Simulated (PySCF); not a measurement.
Method: PBE-D3(BJ)/def2-TZVP // r2SCAN-D4/def2-SVP (PySCF 2.14.0).

```python
import json, numpy as np
from pyscf import gto, dft
from fastk import lowrank_exchange
atoms = """
Si     2.936469     0.758153    -0.145364
Ge     1.027046    -0.654449    -0.283429
Ge    -1.024367     0.634186    -0.197701
Si    -2.927724    -0.776975    -0.413975
H      2.934679     1.710133    -1.297415
H      4.204267    -0.033274    -0.174197
H      2.885896     1.543137     1.125411
H      1.055108    -1.460595    -1.595809
H      1.025445    -1.667144     0.877279
H     -1.075123     1.400569     1.137444
H     -1.005158     1.680643    -1.327872
H     -2.929397    -1.783036     0.691003
H     -4.198851     0.007253    -0.356025
H     -2.865102    -1.499785    -1.720461
"""
def scf(charge, spin, dm0=None):
    mol = gto.M(atom=atoms, basis='def2-tzvp', ecp={}, charge=charge, spin=spin, verbose=4, max_memory=5040)
    mf = dft.KS(mol, xc='pbe').density_fit(auxbasis="def2-universal-jkfit")
    mf.disp = 'd3bj'
    mf.grids.level = 3
    mf.conv_tol = 1e-8
    mf.max_cycle = 60
    mf.kernel(dm0)
    if not mf.converged:
        mf = mf.newton().run(mf.mo_coeff, mf.mo_occ).undo_soscf()
    return mf
mf = scf(0, 0)
lowrank_exchange(mf)  # same exchange matrices as the stock routine, built faster for response steps
e, occ = np.ravel(mf.mo_energy), np.ravel(mf.mo_occ)
ev = 27.211386245988
occupied, empty = np.sort(e[occ > 0]) * ev, np.sort(e[occ == 0]) * ev
print("highest occupied levels (eV):", np.round(occupied[-6:], 3))
print("lowest empty levels (eV):", np.round(empty[:6], 3))
res = dict(converged=bool(mf.converged), energy=mf.e_tot, dispersion=float(mf.get_dispersion()) if mf.do_disp() else 0.0, nlc=bool(mf.do_nlc()), nao=mf.mol.nao, cycles=mf.cycles,
           occupied=occupied[-8:].tolist(), empty=empty[:8].tolist(), dipole=mf.dip_moment().tolist(), s2=float(mf.spin_square()[0]),
           mulliken=mf.mulliken_pop(verbose=3)[1].tolist(), meta_lowdin=mf.mulliken_meta(verbose=3)[1].tolist())
mf.grids = dft.gen_grid.Grids(mf.mol).set(level=1).build()  # coarser grid for the response steps
res["stable_to_uks"] = bool(mf.stability(internal=False, external=True, return_status=True)[3])
for singlet, n in ((True, 6), (False, 3)):
    td = mf.TDA(); td.singlet = singlet; td.nstates = n; td.conv_tol = 1e-4; td.kernel(); td.analyze(verbose=3)
    res["singlets" if singlet else "triplets"] = dict(e=(td.e * ev).tolist(), converged=np.ravel(td.converged).tolist(), f=td.oscillator_strength().tolist() if singlet else None)
dm = mf.make_rdm1()
res["vertical"] = []
for charge, spin in [(1, 1)]:
    ion = scf(charge, spin, np.array([dm / 2, dm / 2]) if dm.ndim == 2 else dm.sum(0))
    res["vertical"].append(dict(charge=charge, spin=spin, energy=ion.e_tot, converged=bool(ion.converged), s2=float(ion.spin_square()[0]), homo=float(np.ravel(ion.mo_energy)[np.ravel(ion.mo_occ) > 0].max() * ev)))
json.dump(res, open("result.json", "w"))
```

Output (fastk is a local helper that only speeds up exchange builds; the second block of atomic charges is the meta-Löwdin one):

```
nuclear repulsion = 736.769742953439
number of shells = 98
number of NR pGTOs = 406
number of NR cGTOs = 230
basis = def2-tzvp
ecp = {}

******** <class 'pyscf.df.df_jk.DFRKS'> ********
method = DFRKS
initial guess = minao
damping factor = 0
level_shift factor = 0
DIIS = <class 'pyscf.scf.diis.CDIIS'>
diis_start_cycle = 1
diis_space = 8
diis_damp = 0
SCF conv_tol = 1e-08
SCF conv_tol_grad = None
SCF max_cycles = 60
direct_scf = False
XC library pyscf.dft.libxc version 7.1.2
    S. Lehtola, C. Steigemann, M. J. T. Oliveira, and M. A. L. Marques,  SoftwareX 7, 1–5 (2018)
XC functionals = pbe
    J. P. Perdew, K. Burke, and M. Ernzerhof,  Phys. Rev. Lett. 77, 3865 (1996)
    J. P. Perdew, K. Burke, and M. Ernzerhof,  Phys. Rev. Lett. 78, 1396 (1997)
    J. P. Perdew, K. Burke, and M. Ernzerhof,  Phys. Rev. Lett. 77, 3865 (1996)
    J. P. Perdew, K. Burke, and M. Ernzerhof,  Phys. Rev. Lett. 78, 1396 (1997)
radial grids:
    Treutler-Ahlrichs [JCP 102, 346 (1995); DOI:10.1063/1.469408] (M4) radial grids

becke partition: Becke, JCP 88, 2547 (1988); DOI:10.1063/1.454033
grids dens level: 3
symmetrized grids: False
small_rho_cutoff = 0
Initial guess from minao.
tot grids = 177720
Calc dispersion correction with DFTD3.
Parameters: xc=pbe, version=d3bj, atm=False
init E= -4736.64706829651
  HOMO = -0.267272019963254  LUMO = -0.0675634941332053  gap/eV = 5.43435
cycle= 1 E= -4737.99329762233  delta_E= -1.35  |g|= 1.16  |ddm|= 2.76
  HOMO = -0.253554935581292  LUMO = -0.0557291914266358  gap/eV = 5.38311
cycle= 2 E= -4737.91624736884  delta_E= 0.0771  |g|= 1.51  |ddm|= 0.975
  HOMO = -0.229582416888094  LUMO = -0.0359057765576694  gap/eV = 5.27021
cycle= 3 E= -4738.07901869221  delta_E= -0.163  |g|= 0.099  |ddm|= 0.682
  HOMO = -0.244246343285475  LUMO = -0.0463718041786283  gap/eV = 5.38444
cycle= 4 E= -4738.08164684875  delta_E= -0.00263  |g|= 0.0299  |ddm|= 0.157
  HOMO = -0.242753717520802  LUMO = -0.045497120658279  gap/eV = 5.36763
cycle= 5 E= -4738.08199750078  delta_E= -0.000351  |g|= 0.00514  |ddm|= 0.0382
  HOMO = -0.242646289619172  LUMO = -0.0453709803385856  gap/eV = 5.36813
cycle= 6 E= -4738.0820064935  delta_E= -8.99e-06  |g|= 0.00111  |ddm|= 0.00513
  HOMO = -0.242676451213848  LUMO = -0.0453865624761516  gap/eV = 5.36853
cycle= 7 E= -4738.08200696258  delta_E= -4.69e-07  |g|= 0.000162  |ddm|= 0.0013
  HOMO = -0.242658199258996  LUMO = -0.0453716866087408  gap/eV = 5.36844
cycle= 8 E= -4738.08200697328  delta_E= -1.07e-08  |g|= 2.26e-05  |ddm|= 0.000189
  HOMO = -0.242656416060285  LUMO = -0.0453703164487305  gap/eV = 5.36843
cycle= 9 E= -4738.08200697348  delta_E= -1.96e-10  |g|= 5.64e-06  |ddm|= 3.22e-05
  HOMO = -0.242656587957121  LUMO = -0.0453705586113777  gap/eV = 5.36843
Extra cycle  E= -4738.08200697348  delta_E= 3.64e-12  |g|= 6.07e-06  |ddm|= 1.09e-05
converged SCF energy = -4738.08200697348
highest occupied levels (eV): [-8.62  -8.263 -7.971 -7.66  -7.324 -6.603]
lowest empty levels (eV): [-1.235 -0.761 -0.493 -0.354 -0.343  0.014]
Calc dispersion correction with DFTD3.
Parameters: xc=pbe, version=d3bj, atm=False
Dipole moment(X, Y, Z, Debye): -0.00082,  0.00212,  0.00106
 ** Mulliken atomic charges  **
charge of    0Si =      0.00385
charge of    1Ge =     -0.00057
charge of    2Ge =     -0.00039
charge of    3Si =      0.00391
charge of    4H =     -0.00932
charge of    5H =     -0.01017
charge of    6H =     -0.00936
charge of    7H =      0.01268
charge of    8H =      0.01276
charge of    9H =      0.01278
charge of   10H =      0.01266
charge of   11H =     -0.00933
charge of   12H =     -0.01020
charge of   13H =     -0.00931
 ** Mulliken atomic charges  **
charge of    0Si =      0.20465
charge of    1Ge =      0.02209
charge of    2Ge =      0.02226
charge of    3Si =      0.20466
charge of    4H =     -0.05885
charge of    5H =     -0.05714
charge of    6H =     -0.05893
charge of    7H =     -0.02607
charge of    8H =     -0.02588
charge of    9H =     -0.02580
charge of   10H =     -0.02605
charge of   11H =     -0.05892
charge of   12H =     -0.05716
charge of   13H =     -0.05887
tot grids = 52376
rhf_real2complex: lowest eigs of H = [0.67953054 0.68268527 0.68349135]
<class 'pyscf.df.df_jk.DFRKS'> wavefunction is stable in the real -> complex stability analysis
rhf_external: lowest eigs of H = [0.22106894 0.22831886 0.23027598]
<class 'pyscf.df.df_jk.DFRKS'> wavefunction is stable in the RHF/RKS -> UHF/UKS stability analysis

******** <class 'pyscf.tdscf.rks.TDA'> for <class 'pyscf.df.df_jk.DFRKS'> ********
nstates = 6 singlet
deg_eia_thresh = 1.000e-03
wfnsym = None
conv_tol = 0.0001
eigh lindep = 1e-12
eigh level_shift = 0
eigh max_cycle = 100

Excitation energies (eV)
[6.03885838 6.05318167 6.2394631  6.37044487 6.38083706 6.50859015]

** Singlet excitation energies and oscillator strengths **
Excited State   1:      6.03886 eV    205.31 nm  f=0.7181
Excited State   2:      6.05318 eV    204.82 nm  f=0.0002
Excited State   3:      6.23946 eV    198.71 nm  f=0.0012
Excited State   4:      6.37044 eV    194.62 nm  f=0.0000
Excited State   5:      6.38084 eV    194.31 nm  f=0.0858
Excited State   6:      6.50859 eV    190.49 nm  f=0.0379

******** <class 'pyscf.tdscf.rks.TDA'> for <class 'pyscf.df.df_jk.DFRKS'> ********
nstates = 3 triplet
deg_eia_thresh = 1.000e-03
wfnsym = None
conv_tol = 0.0001
eigh lindep = 1e-12
eigh level_shift = 0
eigh max_cycle = 100

Excitation energies (eV)
[5.05250935 5.63070148 5.84878211]

** Triplet excitation energies and oscillator strengths **
Excited State   1:      5.05251 eV    245.39 nm  f=0.0000
Excited State   2:      5.63070 eV    220.19 nm  f=0.0000
Excited State   3:      5.84878 eV    211.98 nm  f=0.0000

nuclear repulsion = 736.769742953439
number of shells = 98
number of NR pGTOs = 406
number of NR cGTOs = 230
basis = def2-tzvp
ecp = {}

******** <class 'pyscf.df.df_jk.DFUKS'> ********
method = DFUKS
initial guess = minao
damping factor = 0
level_shift factor = 0
DIIS = <class 'pyscf.scf.diis.CDIIS'>
diis_start_cycle = 1
diis_space = 8
diis_damp = 0
SCF conv_tol = 1e-08
SCF conv_tol_grad = None
SCF max_cycles = 60
direct_scf = False
number electrons alpha = 51  beta = 50
XC library pyscf.dft.libxc version 7.1.2
    S. Lehtola, C. Steigemann, M. J. T. Oliveira, and M. A. L. Marques,  SoftwareX 7, 1–5 (2018)
XC functionals = pbe
    J. P. Perdew, K. Burke, and M. Ernzerhof,  Phys. Rev. Lett. 77, 3865 (1996)
    J. P. Perdew, K. Burke, and M. Ernzerhof,  Phys. Rev. Lett. 78, 1396 (1997)
    J. P. Perdew, K. Burke, and M. Ernzerhof,  Phys. Rev. Lett. 77, 3865 (1996)
    J. P. Perdew, K. Burke, and M. Ernzerhof,  Phys. Rev. Lett. 78, 1396 (1997)
radial grids:
    Treutler-Ahlrichs [JCP 102, 346 (1995); DOI:10.1063/1.469408] (M4) radial grids

becke partition: Becke, JCP 88, 2547 (1988); DOI:10.1063/1.454033
grids dens level: 3
symmetrized grids: False
small_rho_cutoff = 0
tot grids = 177720
Calc dispersion correction with DFTD3.
Parameters: xc=pbe, version=d3bj, atm=False
init E= -4738.08200697348
  alpha nocc = 51  HOMO = -0.24265664948198  LUMO = -0.0453705157415882
  beta  nocc = 50  HOMO = -0.269166593676324  LUMO = -0.242656649481978

WARN: HOMO -0.24265664948198 >= LUMO -0.242656649481978

cycle= 1 E= -4737.72627905123  delta_E= 0.356  |g|= 0.165  |ddm|= 0.524
  alpha nocc = 51  HOMO = -0.480376892720364  LUMO = -0.258844730622206
  beta  nocc = 50  HOMO = -0.477097852177657  LUMO = -0.465573223858096
  HOMO = -0.477097852178  LUMO = -0.465573223858  gap/eV = 0.31360
cycle= 2 E= -4737.70184285304  delta_E= 0.0244  |g|= 0.273  |ddm|= 0.601
  alpha nocc = 51  HOMO = -0.447135735894816  LUMO = -0.222617165224916
  beta  nocc = 50  HOMO = -0.447979086266219  LUMO = -0.426667253505094
  HOMO = -0.447135735895  LUMO = -0.426667253505  gap/eV = 0.55698
cycle= 3 E= -4737.75093676621  delta_E= -0.0491  |g|= 0.0498  |ddm|= 0.326
  alpha nocc = 51  HOMO = -0.439797799716877  LUMO = -0.215924815452045
  beta  nocc = 50  HOMO = -0.444013601221133  LUMO = -0.418455759329708
  HOMO = -0.439797799717  LUMO = -0.41845575933  gap/eV = 0.58075
cycle= 4 E= -4737.75194605329  delta_E= -0.00101  |g|= 0.0166  |ddm|= 0.0684
  alpha nocc = 51  HOMO = -0.439365004094373  LUMO = -0.214961469728761
  beta  nocc = 50  HOMO = -0.441807618977293  LUMO = -0.416991483778412
  HOMO = -0.439365004094  LUMO = -0.416991483778  gap/eV = 0.60881
cycle= 5 E= -4737.75208882542  delta_E= -0.000143  |g|= 0.00533  |ddm|= 0.0279
  alpha nocc = 51  HOMO = -0.439630865066121  LUMO = -0.215117921043259
  beta  nocc = 50  HOMO = -0.442143814632821  LUMO = -0.416917234027231
  HOMO = -0.439630865066  LUMO = -0.416917234027  gap/eV = 0.61807
cycle= 6 E= -4737.75209214209  delta_E= -3.32e-06  |g|= 0.0048  |ddm|= 0.0146
  alpha nocc = 51  HOMO = -0.439732458336386  LUMO = -0.215139107692073
  beta  nocc = 50  HOMO = -0.442235427896435  LUMO = -0.416893532497342
  HOMO = -0.439732458336  LUMO = -0.416893532497  gap/eV = 0.62148
cycle= 7 E= -4737.75210998211  delta_E= -1.78e-05  |g|= 0.00229  |ddm|= 0.00951
  alpha nocc = 51  HOMO = -0.439806438287595  LUMO = -0.215138863171108
  beta  nocc = 50  HOMO = -0.44226103201358  LUMO = -0.416866267585005
  HOMO = -0.439806438288  LUMO = -0.416866267585  gap/eV = 0.62423
cycle= 8 E= -4737.75211511416  delta_E= -5.13e-06  |g|= 0.000291  |ddm|= 0.00376
  alpha nocc = 51  HOMO = -0.439830936532758  LUMO = -0.215153125653124
  beta  nocc = 50  HOMO = -0.442274087087956  LUMO = -0.416857909601939
  HOMO = -0.439830936533  LUMO = -0.416857909602  gap/eV = 0.62513
cycle= 9 E= -4737.7521151825  delta_E= -6.83e-08  |g|= 7.81e-05  |ddm|= 0.000519
  alpha nocc = 51  HOMO = -0.439833194716263  LUMO = -0.215153611213305
  beta  nocc = 50  HOMO = -0.442274937629188  LUMO = -0.416857931317594
  HOMO = -0.439833194716  LUMO = -0.416857931318  gap/eV = 0.62519
cycle= 10 E= -4737.75211518533  delta_E= -2.82e-09  |g|= 2.68e-05  |ddm|= 8.98e-05
  alpha nocc = 51  HOMO = -0.439834688234769  LUMO = -0.215153774916352
  beta  nocc = 50  HOMO = -0.442278892345183  LUMO = -0.416859489746315
  HOMO = -0.439834688235  LUMO = -0.416859489746  gap/eV = 0.62519
Extra cycle  E= -4737.75211518471  delta_E= 6.2e-10  |g|= 3.61e-05  |ddm|= 6.88e-05
converged SCF energy = -4737.75211518471  <S^2> = 0.7531577  2S+1 = 2.0031552
```

Cost: roughly 7 core-minutes.
